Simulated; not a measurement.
A nudged elastic band was laid between two geometries of C2H4NSi (8 atoms, charge 1, multiplicity 1).

Theory: RKS PBE0/cc-pVDZ.

```json
{
  "movable images": "6",
  "climbing image": "no",
  "spring": "5.0 eV/Å²",
  "optimiser": "quadratic models (default)",
  "start path": "IDPP",
  "force threshold": "0.03 eV/Å",
  "iteration limit": "60",
  "end points": "relaxed"
}
```

First end point:

```xyz
8
Properties=species:S:1:pos:R:3
C 2.125 -1.131 -1.597
C 1.429 -0.518 -0.628
N 0.736 0.048 0.256
Si -1.183 0.265 0.219
H 1.262 0.425 1.066
H -1.525 -0.394 -1.063
H -1.556 -0.441 1.472
H -1.287 1.747 0.275
```

Last end point:

```xyz
8
Properties=species:S:1:pos:R:3
C 2.652 0.752 -0.863
C 1.594 0.069 -0.400
N 0.574 -0.528 0.031
Si -1.190 0.234 0.206
H 0.718 -1.515 0.313
H -1.971 -0.692 -0.656
H -1.410 0.070 1.668
H -0.966 1.609 -0.298
```

Question: Which bonds break or form, and what moves?

Answer: No bond is made or broken. The dihedral C2–N3–Si4–H6 goes from 0 to 121°. The two ends are copies of one structure, up to a mirror image or an exchange of like atoms.

Question: Give the energies along the band, and the barrier.

Answer: The forces met the threshold. The highest image is number 3 of 0 to 7, 0.035 eV above the ends, which have the same energy within 2 meV. No image climbed, so the highest image needn't sit at the top of the path. Limits of this set-up: the dipole of an ion depends on the origin.

```json
{"image": "0", "path coordinate (Å)": "0.00", "energy (eV)": "0.000", "dihedral C2–N3–Si4–H6 (°)": "0"}
{"image": "1", "path coordinate (Å)": "0.49", "energy (eV)": "0.007", "dihedral C2–N3–Si4–H6 (°)": "17"}
{"image": "2", "path coordinate (Å)": "0.98", "energy (eV)": "0.022", "dihedral C2–N3–Si4–H6 (°)": "34"}
{"image": "3", "path coordinate (Å)": "1.46", "energy (eV)": "0.035", "dihedral C2–N3–Si4–H6 (°)": "51"}
{"image": "4", "path coordinate (Å)": "1.95", "energy (eV)": "0.035", "dihedral C2–N3–Si4–H6 (°)": "69"}
{"image": "5", "path coordinate (Å)": "2.44", "energy (eV)": "0.022", "dihedral C2–N3–Si4–H6 (°)": "87"}
{"image": "6", "path coordinate (Å)": "2.93", "energy (eV)": "0.006", "dihedral C2–N3–Si4–H6 (°)": "104"}
{"image": "7", "path coordinate (Å)": "3.42", "energy (eV)": "0.000", "dihedral C2–N3–Si4–H6 (°)": "121"}
```

Question: What is the geometry of the highest image?

Answer: 
```xyz
8
Properties=species:S:1:pos:R:3
C 2.307 -0.189 -1.722
C 1.490 -0.228 -0.659
N 0.689 -0.237 0.311
Si -1.192 0.237 0.222
H 1.093 -0.516 1.223
H -1.651 -0.608 -0.908
H -1.637 -0.154 1.581
H -1.099 1.695 -0.049
```

Time of the run: 2.9 min on 1 thread of Arm Neoverse V2, on a shared host, peak memory 0.15 GiB.
